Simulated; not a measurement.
Reaction (redistribution): `CC([SiH3])[TeH]` + `C[SiH](F)CF` → `C[SiH]([SiH3])CF` + `CC(F)[TeH]`

Program: an electronic-structure code. Geometries: PBE0-D4/def2-TZVP. ΔE: electronic, gas phase. CCSD(T)/CBS is the MP2 limit (def2-TZVPP, def2-QZVPP) plus CCSD(T) − MP2 in def2-TZVPP, frozen cores. DFT in def2-TZVPP. B3LYP here is the variant with VWN-RPA as its local correlation; programs differ in this. def2 core potentials past Kr. For Te outer-core shells are correlated without core-valence functions, which leaves a few kJ/mol of doubt a bond. One conformer a species, not always the lowest.

| level | ΔE (eV) | difference from CCSD(T)/CBS |
| --- | --- | --- |
| PBE-D4 | 1.98 | -0.40 |
| r2SCAN-D4 | 2.17 | -0.21 |
| PBE0-D4 | 2.10 | -0.28 |
| B3LYP-D4 | 2.19 | -0.19 |
| ωB97X-V | 2.19 | -0.19 |
| ωB97M-V | 2.30 | -0.08 |
| B2PLYP | 2.30 | -0.08 |
| PBE | 1.95 | -0.43 |
| r2SCAN | 2.17 | -0.21 |
| PBE0 | 2.08 | -0.30 |
| B3LYP | 2.15 | -0.23 |
| HF/def2-TZVPP | 2.37 | -0.01 |
| MP2/def2-TZVPP | 2.53 | 0.15 |
| SCS-MP2/def2-TZVPP | 2.46 | 0.08 |
| CCSD/def2-TZVPP | 2.34 | -0.04 |
| CCSD(T)/def2-TZVPP | 2.32 | -0.06 |
| HF/def2-QZVPP | 2.40 | 0.02 |
| MP2/def2-QZVPP | 2.57 | 0.19 |
| SCS-MP2/def2-QZVPP | 2.51 | 0.13 |
| HF/CBS(def2) | 2.40 | 0.02 |
| MP2/CBS(def2) | 2.59 | 0.21 |
| CCSD/CBS(def2) | 2.40 | 0.02 |
| CCSD(T)/CBS | 2.38 | 0 |

Largest T1 diagnostic among the species: 0.012.

From PBE to PBE0 (25 % exact exchange), in def2-TZVPP and without D4, ΔE moves by +0.13 eV. The D4 term adds +0.04 eV with B3LYP and +0.02 eV with PBE0; it sums over pairs of atoms, weighted by their polarisabilities, and B3LYP, whose exchange is more repulsive, gets the larger term.

CCSD(T)/CBS has its own doubt, a few kJ/mol and more with outer-core shells, so smaller differences from it don't rank the levels.

Wall-clock times of runs on species here (9 to 14 atoms): PBE-D4/def2-TZVPP single point (4 runs), 1.2 to 2.8 s each; B3LYP-D4/def2-TZVPP single point (4 runs), 2.5 to 5.5 s each; wB97X-V/def2-TZVPP single point (4 runs), 3.5 to 9.5 s each; wB97M-V/def2-TZVPP single point (4 runs), 5 to 14 s each; PBE0-D4/def2-TZVP relaxation (4 runs), 17 to 39 s each; CCSD(T)/def2-TZVPP single point (4 runs), 1.9 to 4.4 min each. They ran on 4 threads of various AMD EPYC and Arm Neoverse processors. The hosts were shared, and the program was a development build.
